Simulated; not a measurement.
Task: Calculated with a radial shooting solver on a logarithmic mesh with Libxc functionals: scalar-relativistic Kohn-Sham, LB94 model potential, spin-polarised, spherical densities, finite nucleus; open shells are filled with parallel spins first (spin-orbit coupling, left out, can overturn this in heavy ions); Fermi nuclear charge, rms radius of each element as measured or else 0.836 A^(1/3) + 0.57 fm. Response by self-consistent Sternheimer equations with the Hartree and adiabatic LDA kernel, the relativistic mass of each level held fixed and spin-orbit coupling left out. For heavy and open-shell atoms this level of theory can miss by tens of per cent. Rank Pa, Ni, I, Pb+, K+, Tl+, Nb, Pu, Eu3+ (NIST ground configurations) by static dipole polarisability, largest first.

Result: Pa 121.9, Pu 107.9, Nb 71.11, Ni 34.96, I 31.32, Pb+ 22.56, Tl+ 17.16, Eu3+ 5.931, K+ 5.741 bohr^3.

Cost: 9 timed runs behind this needed 0.38 to 1.9 s of wall time each (median 1.1 s), on one thread (processor not recorded).
